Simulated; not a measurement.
Lr IV, 100 electrons, occupied as [Rn] 5f14 (the NIST ground configuration). Method: Dirac Kohn-Sham, LDA (Slater exchange, Perdew-Wang correlation), spin-unpolarised, spherical densities, point nucleus; computed with a radial shooting solver on a logarithmic mesh with Libxc functionals.

Unscreened Slater integrals over Kohn-Sham orbitals (eV). Large and small components are both included.

| integral | value |
|---|---|
| F0(5f7/2,5f7/2) | 24.761 |
| F2(5f7/2,5f7/2) | 12.229 |
| F4(5f7/2,5f7/2) | 7.9824 |
| F6(5f7/2,5f7/2) | 5.8632 |
| F0(5f7/2,5f5/2) | 25.150 |
| F2(5f7/2,5f5/2) | 12.432 |
| F4(5f7/2,5f5/2) | 8.1211 |
| G2(5f7/2,5f5/2) | 12.407 |
| G4(5f7/2,5f5/2) | 8.1079 |
| G6(5f7/2,5f5/2) | 5.9587 |
| F0(5f7/2,6p3/2) | 18.200 |
| F2(5f7/2,6p3/2) | 7.5076 |
| G2(5f7/2,6p3/2) | 4.4290 |
| G4(5f7/2,6p3/2) | 3.3219 |
| F0(5f7/2,6p1/2) | 20.865 |
| G4(5f7/2,6p1/2) | 5.0014 |
| F0(5f5/2,5f5/2) | 25.557 |
| F2(5f5/2,5f5/2) | 12.657 |
| F4(5f5/2,5f5/2) | 8.2781 |
| F0(5f5/2,6p3/2) | 18.336 |
| F2(5f5/2,6p3/2) | 7.3995 |
| G2(5f5/2,6p3/2) | 4.1731 |
| G4(5f5/2,6p3/2) | 3.1595 |
| F0(5f5/2,6p1/2) | 21.074 |
| G2(5f5/2,6p1/2) | 6.6391 |
| F0(6p3/2,6p3/2) | 15.707 |
| F2(6p3/2,6p3/2) | 8.5980 |
| F0(6p3/2,6p1/2) | 17.017 |
| G2(6p3/2,6p1/2) | 8.3410 |
| F0(6p1/2,6p1/2) | 18.912 |

Cost: the calculation behind this took 0.29 s of wall time on one thread (processor not recorded).
